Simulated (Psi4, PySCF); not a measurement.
C2H2O4, charge -1, doublet, at a GFN2-xTB geometry (a state made from the parent by changing its charge; the spin is typed, not shown lowest) (in this run its highest filled SCF level lies above zero, so its values depend strongly on the basis, on diffuse functions most of all), atoms displaced at random by about 0.03 Å a coordinate. Base run: PySCF with B3LYP/6-31G, gradient.

Here is a job for PySCF.
```python
from pyscf import gto, scf, dft

mol = gto.Mole()
mol.atom = '''
    O    -1.01963802    0.91774679   -1.16227720
    C    -0.65059010    0.20019531   -0.01536036
    O    -1.55601624    0.18633684    0.88178880
    C     0.65897749   -0.25114715   -0.01373730
    O     1.04177838   -0.87499320    1.19811913
    O     1.55598489   -0.14186510   -0.91932444
    H    -1.90665123    1.16586413   -1.10425458
    H     1.93506228   -1.10465888    1.06735513
'''
mol.basis = '6-31g'
mol.charge = -1
mol.spin = 1
mol.verbose = 4
mol.build()

mf = dft.UKS(mol)
mf.xc = 'b3lyp'
mf.kernel()
g = mf.nuc_grad_method()
grad = g.kernel()
```

Programs used: Psi4, PySCF; a row that names a program was run with it.

The coordinate followed is x of atom 2.

Each row names what was changed in the base input (with any setting that the change needs).

```tsv
change	dE/dx (Eh/bohr)	net force (Eh/bohr)
base	0.030964	0.000125
finite difference step (bohr) = 1e-3; conv_tol = 1e-11	0.030956	-
code = psi4	0.030946	0.000060
density fitting = on	0.030964	0.000125
finite difference step (bohr) = 1e-4; conv_tol = 1e-11	0.030956	-
density fitting = on; auxbasis_response = off	0.030920	0.000351
grids.level = 1; grid_response = on	0.031009	0.000000
finite difference step (bohr) = 0.05; conv_tol = 1e-11	0.031222	-
grids.level = 5; grid_response = off	0.030965	0.000005
grids.level = 5; grid_response = on	0.030965	0.000000
finite difference step (bohr) = 0.2; conv_tol = 1e-11	0.035303	-
grids.level = 1; grid_response = off	0.030969	0.000556
```

The net force is zero for an exact gradient.

Open shells are given as the SCF converged; they aren't shown to be the lowest states, and a large step between rows can be another state.
